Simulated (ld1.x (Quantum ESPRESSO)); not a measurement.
**Logarithmic derivatives: bismuth (Bi), TM**

bismuth (Bi), norm-conserving Troullier–Martins (Kleinman–Bylander form), made with ld1.x (Quantum ESPRESSO) 7.5 (LDA (PZ), fully relativistic). Core [Kr] 4d10 4f14, reference 5s2 5p6 5d10 6s1.5 6p3.5. Waves: 5p (bound): rc 1.25 bohr; 5d (bound): rc 1.40 bohr; 5s (bound): rc 0.80 bohr. Local part: the s channel. Core correction: a·sin(br)/r model core inside 0.80 bohr.

Open shells are filled in proportion to 2j + 1 (rel_dist='average').

Occupied shells without a wave of their own: 6p, 6s. They enter only through the test configuration that unscreens the potential, and ld1.x also counts them in the model core charge.

The phase is arctan(r·u′/u) with u = r·R(r), unwrapped; energies in Ry, scanned from -14 to 5 Ry. A pole is an energy at which the radial function vanishes at the test radius. The pseudo phase is shifted by a multiple of π to meet the all-electron one at the reference energy, and phase errors are pseudo minus all-electron; the curves can meet again beyond the range given. Levels narrower than the energy grid can be missing from the lists of poles.

```csv
channel,radius (bohr),reference energy (Ry),"poles, all-electron","poles, pseudo",unbroken range about the reference energy with phases within 0.05 rad,phase error 1 Ry above the reference energy (rad)
s,1.55,-11.63,-11.17,-11.17,below -0.8,-0.000
p1/2,1.55,-8.45,-7.72,-7.72,below -0.7,-0.001
p3/2,1.55,-6.62,-5.40,-5.41,below 2.5,-0.000
d3/2,1.55,-2.18,0.26,0.25,the whole range,-0.000
d5/2,1.55,-1.96,0.73,0.71,the whole range,-0.000
```

A Bessel basis up to 400 Ry misses an occupied level by 0.04 Ry, so cutoffs and ghosts were not judged. The potential misses its own reference levels by up to 0.7 eV. ld1.x takes every shell without a wave as core, so the model core holds the 6p, 6s electrons as well and exchange and correlation see them twice. This cancels in the reference configuration, but the file is broken for other ones, and its errors say nothing about a proper core correction.

Phases in the p1/2 channel:

| E (Ry) | all-electron | pseudo |
| --- | --- | --- |
| -14.00 | 1.349 | 1.348 |
| -13.04 | 1.329 | 1.329 |
| -12.08 | 1.300 | 1.300 |
| -11.12 | 1.251 | 1.250 |
| -10.16 | 1.134 | 1.132 |
| -9.20 | 0.383 | 0.377 |
| -8.24 | -1.426 | -1.426 |
| -7.28 | -1.631 | -1.632 |
| -6.32 | -1.704 | -1.706 |
| -5.36 | -1.749 | -1.752 |
| -4.40 | -1.787 | -1.792 |
| -3.44 | -1.825 | -1.833 |
| -2.48 | -1.868 | -1.883 |
| -1.52 | -1.921 | -1.949 |
| -0.56 | -1.994 | -2.050 |
| 0.40 | -2.104 | -2.231 |
| 1.36 | -2.286 | -2.630 |
| 2.32 | -2.622 | -3.459 |
| 3.28 | -3.203 | -4.134 |
| 4.24 | -3.795 | -4.430 |

Timing: the calculation behind this took 2.8 s (wall time) on one thread (processor not recorded).
